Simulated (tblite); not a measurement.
C6H3F2 (doublet state).
SMILES with atom numbers: `[F:1][C@@:2]12[C@@H:3]3[C@H:4]4[C:5]([C@H:6]13)[C@@:7]24[F:8]` (hydrogens: H9 on C3; H10 on C4; H11 on C6)

Computed with GFN2-xTB (tblite), gas phase: L-BFGS steps from a force-field or distance-geometry start until the largest atomic force falls under 0.01 eV/Å.

Step 7: E = -642.3689 eV
```
atom  x, y, z in Å  |  force x, y, z in eV/Å
F1      0.9125   -2.1020   -0.2661   -0.053  -0.103  -0.078
C2      0.3969   -0.8698   -0.2315    0.153   0.031   0.039
C3      0.3602    0.0852    0.9694   -0.010   0.007   0.026
C4     -0.9235    0.7129    0.4220    0.160   0.070   0.030
C5     -0.1837    1.0740   -0.8436   -0.239  -0.010  -0.063
C6      1.1145    0.4443   -0.2906   -0.071   0.199   0.014
C7     -0.8794   -0.2509   -0.7932   -0.030   0.006   0.111
F8     -1.8912   -0.8375   -1.4354    0.064   0.155   0.088
H9      0.7170   -0.1062    1.9698   -0.054   0.107  -0.077
H10    -1.7647    1.1584    0.9342    0.147  -0.261  -0.209
H11     2.1469    0.6944   -0.4610   -0.066  -0.200   0.117
```

Step 8: E = -642.3791 eV
```
atom  x, y, z in Å  |  force x, y, z in eV/Å
F1      0.9094   -2.0985   -0.2731   -0.024  -0.166  -0.073
C2      0.3966   -0.8671   -0.2346    0.129   0.010   0.065
C3      0.3570    0.0858    0.9676    0.048   0.045   0.002
C4     -0.9206    0.7145    0.4189    0.165   0.067   0.040
C5     -0.1801    1.0787   -0.8453   -0.235   0.023  -0.062
C6      1.1153    0.4443   -0.2877   -0.121   0.199  -0.041
C7     -0.8770   -0.2444   -0.7937    0.033  -0.055   0.076
F8     -1.8926   -0.8337   -1.4204   -0.045   0.105  -0.019
H9      0.7179   -0.0892    1.9648   -0.026   0.036   0.060
H10    -1.7694    1.1341    0.9299    0.043  -0.133  -0.137
H11     2.1489    0.6782   -0.4525    0.033  -0.131   0.090
```

Step 9: E = -642.3860 eV
```
atom  x, y, z in Å  |  force x, y, z in eV/Å
F1      0.9066   -2.0990   -0.2793   -0.009  -0.132  -0.060
C2      0.3989   -0.8654   -0.2357    0.065   0.000   0.049
C3      0.3560    0.0871    0.9667    0.108   0.070  -0.005
C4     -0.9156    0.7171    0.4176    0.095   0.033   0.030
C5     -0.1819    1.0825   -0.8477   -0.146   0.030  -0.051
C6      1.1139    0.4483   -0.2866   -0.095   0.127  -0.074
C7     -0.8748   -0.2413   -0.7927    0.070  -0.095   0.038
F8     -1.8944   -0.8290   -1.4103   -0.103   0.064  -0.068
H9      0.7181   -0.0767    1.9627   -0.001  -0.003   0.136
H10    -1.7720    1.1147    0.9244   -0.060  -0.031  -0.054
H11     2.1508    0.6643   -0.4448    0.075  -0.063   0.060
```

Step 10: E = -642.3901 eV
```
atom  x, y, z in Å  |  force x, y, z in eV/Å
F1      0.9047   -2.1019   -0.2846   -0.009  -0.042  -0.043
C2      0.4018   -0.8646   -0.2354    0.011  -0.005   0.019
C3      0.3577    0.0893    0.9665    0.125   0.081  -0.003
C4     -0.9110    0.7198    0.4175    0.006  -0.017   0.016
C5     -0.1862    1.0854   -0.8503   -0.039   0.000  -0.029
C6      1.1119    0.4534   -0.2876   -0.026   0.031  -0.070
C7     -0.8725   -0.2412   -0.7919    0.051  -0.092   0.016
F8     -1.8976   -0.8246   -1.4052   -0.085   0.051  -0.058
H9      0.7181   -0.0687    1.9639    0.010  -0.015   0.129
H10    -1.7749    1.1017    0.9197   -0.100   0.019  -0.007
H11     2.1533    0.6542   -0.4387    0.055  -0.011   0.030
```

**Question.** Estimate the geometry and energy of step 11. (The exact step hangs on the optimiser's Hessian estimate; all steps are aligned on step 10, rigid shifts and turns removed.)

**Answer.** E = -642.3920 eV, largest force 0.113 eV/Å
```
atom  x, y, z in Å  |  force x, y, z in eV/Å
F1      0.9038   -2.1044   -0.2876   -0.011   0.023  -0.028
C2      0.4038   -0.8646   -0.2346   -0.010   0.001   0.003
C3      0.3610    0.0917    0.9667    0.090   0.068   0.007
C4     -0.9089    0.7210    0.4180   -0.037  -0.048   0.006
C5     -0.1896    1.0864   -0.8519    0.019  -0.037  -0.007
C6      1.1110    0.4567   -0.2895    0.023  -0.030  -0.044
C7     -0.8711   -0.2430   -0.7915    0.012  -0.052   0.016
F8     -1.9005   -0.8217   -1.4044   -0.040   0.050  -0.029
H9      0.7183   -0.0659    1.9670    0.009  -0.005   0.071
H10    -1.7778    1.0967    0.9174   -0.078   0.019  -0.002
H11     2.1554    0.6498   -0.4356    0.023   0.013   0.008
```

The energy changes by -0.0018 eV. The first-order estimate −F·Δx gives -0.0027 eV and the mean of the old and new forces, exact on a quadratic surface, -0.0018 eV. The step makes an angle of 48° with the force vector and moves no atom by more than 0.006 Å.

The cost below is that of the whole relaxation. Time: 0.1 s of wall time. Hardware: one thread of an Arm Neoverse V1, shared host with 32 logical CPUs at a one-minute load of 14.
